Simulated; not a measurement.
C2H7ClGe can be A, `C[CH2][GeH2][Cl]`, or B, `[CH3][GeH2][CH2]Cl`.

Program: an electronic-structure code. Geometries: PBE0-D4/def2-TZVP. ΔE: electronic, gas phase. CBS: MP2 limit from def2 TZ/QZ plus the TZ coupled-cluster correction, frozen cores. DFT in def2-TZVPP. B3LYP here is the variant with VWN-RPA as its local correlation; programs differ in this. For Ge outer-core shells are correlated without core-valence functions, which leaves a few kJ/mol of doubt a bond. Scalar relativity is left out up to krypton. One conformer a species, not always the lowest.

A:

```xyz
11

C     1.1024   -0.3070   -0.8739
C     0.4423    0.6304    0.1261
Ge   -1.1989   -0.0935    0.8875
Cl   -2.5769   -0.4258   -0.7524
H     1.3845   -1.2555   -0.4098
H     2.0095    0.1379   -1.2907
H     0.4319   -0.5339   -1.7055
H     1.1119    0.8538    0.9632
H     0.1863    1.5865   -0.3380
H    -0.9889   -1.4683    1.5439
H    -1.9040    0.8752    1.8498
```

B:

```xyz
11

C    -0.108    1.088    1.220
Ge   -0.431   -0.616    0.336
C     0.305   -0.559   -1.491
Cl    2.049   -0.183   -1.452
H    -0.454    1.053    2.254
H    -0.636    1.890    0.702
H     0.960    1.308    1.213
H    -1.943   -0.906    0.218
H     0.250   -1.774    1.086
H     0.188   -1.516   -1.998
H    -0.181    0.213   -2.087
```

(1) Which is lower in electronic energy at CCSD(T)/CBS, and by how much? (Best estimate.)

(2) Give E(B) − E(A) in kcal/mol with B3LYP, PBE0-D4, B3LYP-D4, CCSD/def2-TZVPP, ωB97M-V, r2SCAN-D4, PBE-D4. (Best estimate.)

Largest T1 diagnostic: 0.010.

Answers

(1) Computed: A, by 27.1 kcal/mol.

(2) The program gave: B3LYP 27.7, PBE0-D4 27.8, B3LYP-D4 27.7, CCSD/def2-TZVPP 27.6, ωB97M-V 27.7, r2SCAN-D4 27.8, PBE-D4 26.5. None reverses the order clearly.

In def2-TZVPP, CCSD(T) changes the Hartree–Fock value by −3.8 kcal/mol (the triples alone add −0.5 kcal/mol) and MP2 changes it by −3.2 kcal/mol. From PBE to PBE0 (25 % exact exchange), in def2-TZVPP and without D4, E(B) − E(A) moves by +1.2 kcal/mol.

Wall times of runs on species here (11 atoms): PBE-D4/def2-TZVPP single point (2 runs), 2.2 to 3.8 s each; r2SCAN-D4/def2-TZVPP single point (2 runs), 4.8 to 6 s each; B3LYP-D4/def2-TZVPP single point (2 runs), 4.4 to 7 s each; wB97M-V/def2-TZVPP single point (2 runs), 11 to 14 s each; PBE0-D4/def2-TZVP relaxation (2 runs), 18 to 30 s each; CCSD(T)/def2-TZVPP single point (2 runs), 2.5 to 3.2 min each. They ran on 4 threads of Arm Neoverse V1 (where recorded). Some hosts were shared, and the program was a development build.
